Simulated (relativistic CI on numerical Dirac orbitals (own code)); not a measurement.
Computed by Dirac-Coulomb-Breit CI, separate exchange-only KLI orbitals for each configuration, model QED (radiative potential, 1s self-energy scaled to tabulated hydrogen-like ionisation energies), unscaled Slater integrals (own radial code, finite nucleus).

The strongest absorption lines from the ground level of an ion, among the configurations computed and to levels below about 5380 eV (vacuum wavelength in Å, gf): 2.4915 (1.3), 2.4926 (0.82), 2.4935 (0.45), 4.9020 (1.2), 5.0227 (1.2), 13.901 (0.84), 13.956 (0.53), 13.964 (1.2).

(1) Which ion is it?
A. Db⁸³⁺
B. Db⁸⁵⁺
C. Db⁸⁷⁺
D. Cn⁹²⁺

## Answers

(1) B. Db⁸⁵⁺ has 20 electrons and the ground level 3s2 3p6 3d2 3F_2; the strongest line goes to 3s2 3p5 3d2 4s 3G°_3. The pattern of lines fixes the number of electrons, and along that sequence the line energies rise steadily with the charge (about as its square where n changes within one kind of shell, about linearly where n is kept but much faster in heavy ions where fine structure, which grows about as Z⁴, sets the gap, and irregularly where shells cross), which fixes Z. Configurations outside the model, such as inner-shell arrays, can give stronger lines. At this charge energies of transitions that change n are usually good to better than 1 %, and those within a shell (Δn = 0) to a few per cent.

LS names give the leading component of a level, which can be under half, so a name can repeat, a term be missing and a line seem to break the LS rules.

Timing: the run behind this took 1.2 s (wall time) on one thread of Arm Neoverse V1. The host was shared with other jobs.
